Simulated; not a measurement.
Results of a calculation; reference values are marked as such.
Nb2+, 39 electrons, occupied as [Ar] 3d10 4s2 4p5.75 4d3.25 (fractional occupations, a model configuration).

Level of theory: Dirac Kohn-Sham, PBE, spin-unpolarised, spherical densities, point nucleus; open shells fill j = l - 1/2 first (a radial shooting solver on a logarithmic mesh with Libxc functionals).

Energy parts (hartree):
| part | energy |
|---|---|
| total | -3819.06997 |
| kinetic | 3953.41965 |
| electron-nucleus | -9197.41230 |
| Hartree | 1543.31081 |
| exchange-correlation | -118.38813 |

Orbitals (lengths in bohr, moments of r in powers of bohr; <r^-3> diverges for s and p1/2; r(90%) holds 90 % of the orbital's charge):
orbital  occ.  eigenvalue (hartree)  r(90%)      <r>      <r^4>  <r^-3>  small-component weight
1s1/2       2             -691.5669  0.0646  0.03609  7.987e-06       -                2.23e-02
2s1/2       2             -97.29546   0.244   0.1577   0.001491       -                4.56e-03
2p1/2       2             -89.34316   0.220   0.1346  0.0009951       -                4.56e-03
2p3/2       4             -85.82316   0.226   0.1391   0.001108    2211                4.42e-03
3s1/2       2             -16.79661   0.655   0.4430    0.07870       -                1.20e-03
3p1/2       2             -13.80256   0.664   0.4385    0.08251       -                1.15e-03
3p3/2       4             -13.23235   0.679   0.4490    0.09035   362.7                1.11e-03
3d3/2       4              -7.94681   0.691   0.4309    0.09837   52.18                9.93e-04
3d5/2       6              -7.84065   0.696   0.4344     0.1013   49.86                9.82e-04
4s1/2       2              -2.80273    1.68    1.154      3.448       -                2.63e-04
4p1/2       2              -1.97253    1.88    1.269      5.380       -                2.19e-04
4p3/2    3.75              -1.89392    1.92    1.298      5.903   50.11                2.10e-04
4d3/2    3.25              -0.71474    2.89    1.834      29.88   3.776                1.11e-04
4d5/2       0              -0.70729    2.91    1.849      30.86   3.590                1.09e-04
5s1/2       0              -0.62457    4.40    3.047      159.4       -                4.59e-05
5p1/2       0              -0.45724    5.21    3.602      314.1       -                3.37e-05
5p3/2       0              -0.44785    5.30    3.667      336.0   6.031                3.28e-05

The highest occupied level is 4d3/2 at -19.449 eV. The density falls to 0.001 e/bohr^3 at r = 3.65 bohr.

Time and hardware: the calculation behind this needed 0.18 s of wall time on one thread (processor not recorded).
